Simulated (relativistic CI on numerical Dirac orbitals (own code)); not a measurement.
## Inner-shell lines of Gd31+

These numbers are calculated, not measured: Dirac-Coulomb-Breit CI, separate exchange-only KLI orbitals for each configuration, model QED (radiative potential, 1s self-energy scaled to tabulated hydrogen-like ionisation energies), unscaled Slater integrals (own radial code, finite nucleus).

Configuration list (outside the closed core 1s2 2s2 3s2 3p6 3d10): 2p⁶4s²4p³, 2p⁵4s²4p³4d, 2p⁵4s²4p³5s, 2p⁵4s²4p³5d, 2p⁶4s4p⁴, 2p⁵4s4p⁴5s. Levels of other configurations are missing.

The table holds the strongest lines. The upper levels have an inner-shell vacancy. Auger decay, open to those above the ionisation limit, is not computed, and radiative decays to configurations outside the model are missing too. Absolute energies can be off by a few tenths of a per cent, so close lines can change order. LS names give the leading component, which can be well under half, for lower levels too. Brackets number the levels in order of energy.

```tsv
λ (Å)	Upper	Lower	A (s⁻¹)	gA (s⁻¹)
1.69575	2p⁵4s²4p³4d ⁴P5/2 [80]	2p⁶4s²4p³ ²D°5/2 [3]	5.05e+13	3.03e+14
1.69565	2p⁵4s²4p³4d ⁴P5/2 [73]	2p⁶4s²4p³ ⁴S°3/2 [2]	6.21e+13	3.73e+14
1.69542	2p⁵4s²4p³4d ²F7/2 [84]	2p⁶4s²4p³ ²D°5/2 [3]	3.92e+13	3.13e+14
1.69482	2p⁵4s²4p³4d ²D5/2 [34]	2p⁶4s²4p³ ²P°3/2 [1]	1.96e+14	1.18e+15
1.6948	2p⁵4s²4p³4d ²D5/2 [79]	2p⁶4s²4p³ ⁴S°3/2 [2]	7.40e+13	4.44e+14
1.69468	2p⁵4s²4p³4d ²F7/2 [91]	2p⁶4s²4p³ ²D°5/2 [3]	1.54e+14	1.23e+15
1.69406	2p⁵4s²4p³4d ²P1/2 [106]	2p⁶4s²4p³ ²P°1/2 [4]	1.88e+14	3.76e+14
1.69405	2p⁵4s²4p³4d ²D3/2 [107]	2p⁶4s²4p³ ²P°1/2 [4]	1.82e+14	7.27e+14
1.69401	2p⁵4s²4p³4d ²D5/2 [138]	2p⁶4s²4p³ ²P°3/2 [5]	1.65e+14	9.88e+14
1.69401	2p⁵4s²4p³4d ²D3/2 [36]	2p⁶4s²4p³ ²P°3/2 [1]	1.04e+14	4.18e+14
1.69388	2p⁵4s²4p³4d ²D3/2 [139]	2p⁶4s²4p³ ²P°3/2 [5]	1.14e+14	4.55e+14
1.69346	2p⁵4s²4p³4d ²F7/2 [103]	2p⁶4s²4p³ ²D°5/2 [3]	5.87e+13	4.70e+14
1.69315	2p⁵4s²4p³4d ²D3/2 [141]	2p⁶4s²4p³ ²P°3/2 [5]	1.21e+14	4.85e+14
1.69313	2p⁵4s²4p³4d ⁴P1/2 [39]	2p⁶4s²4p³ ²P°3/2 [1]	1.83e+14	3.66e+14
1.69289	2p⁵4s²4p³4d ²P3/2 [105]	2p⁶4s²4p³ ²D°5/2 [3]	8.22e+13	3.29e+14
1.69201	2p⁵4s²4p³4d ²D5/2 [112]	2p⁶4s²4p³ ²D°5/2 [3]	7.41e+13	4.45e+14
1.59668	2p⁵4s²4p³5d ²D5/2 [203]	2p⁶4s²4p³ ²P°3/2 [1]	5.08e+13	3.05e+14
1.59657	2p⁵4s²4p³5d ²P3/2 [204]	2p⁶4s²4p³ ²P°3/2 [1]	1.02e+14	4.09e+14
1.59646	2p⁵4s²4p³5d ²F7/2 [275]	2p⁶4s²4p³ ²D°5/2 [3]	5.44e+13	4.35e+14
1.59627	2p⁵4s²4p³5d ²D5/2 [278]	2p⁶4s²4p³ ²D°5/2 [3]	6.72e+13	4.03e+14
1.59618	2p⁵4s²4p³5d ⁴P3/2 [256]	2p⁶4s²4p³ ⁴S°3/2 [2]	7.99e+13	3.20e+14
1.59611	2p⁵4s²4p³5d ²P3/2 [281]	2p⁶4s²4p³ ²D°5/2 [3]	8.56e+13	3.43e+14
1.595	2p⁵4s²4p³5d ²D5/2 [351]	2p⁶4s²4p³ ²P°3/2 [5]	6.84e+13	4.10e+14
1.55149	2p⁵4s²4p³4d ²D3/2 [390]	2p⁶4s²4p³ ²P°1/2 [4]	7.90e+13	3.16e+14
1.55133	2p⁵4s²4p³4d ⁴D3/2 [362]	2p⁶4s²4p³ ²P°3/2 [1]	1.29e+14	5.17e+14
1.5513	2p⁵4s²4p³4d ²P1/2 [378]	2p⁶4s²4p³ ⁴S°3/2 [2]	1.51e+14	3.02e+14
1.55129	2p⁵4s²4p³4d ²D5/2 [363]	2p⁶4s²4p³ ²P°3/2 [1]	1.38e+14	8.27e+14
1.55126	2p⁵4s²4p³4d ²D3/2 [379]	2p⁶4s²4p³ ⁴S°3/2 [2]	1.27e+14	5.06e+14
1.55106	2p⁵4s²4p³4d ⁴P1/2 [364]	2p⁶4s²4p³ ²P°3/2 [1]	1.58e+14	3.16e+14
1.55089	2p⁵4s²4p³4d ²F7/2 [386]	2p⁶4s²4p³ ²D°5/2 [3]	1.44e+14	1.15e+15
1.54868	2p⁵4s²4p³4d ²P3/2 [426]	2p⁶4s²4p³ ²P°3/2 [5]	1.22e+14	4.86e+14
1.54843	2p⁵4s²4p³4d ²D5/2 [427]	2p⁶4s²4p³ ²P°3/2 [5]	1.33e+14	8.00e+14
1.54774	2p⁵4s²4p³4d ⁴P5/2 [401]	2p⁶4s²4p³ ⁴S°3/2 [2]	5.31e+13	3.19e+14
1.46682	2p⁵4s²4p³5d ²F5/2 [481]	2p⁶4s²4p³ ⁴S°3/2 [2]	5.33e+13	3.20e+14
1.46678	2p⁵4s²4p³5d ²D5/2 [456]	2p⁶4s²4p³ ²P°3/2 [1]	5.81e+13	3.49e+14
```

Cost: the run behind this took 1.6 s (wall time) on one thread (processor not recorded).
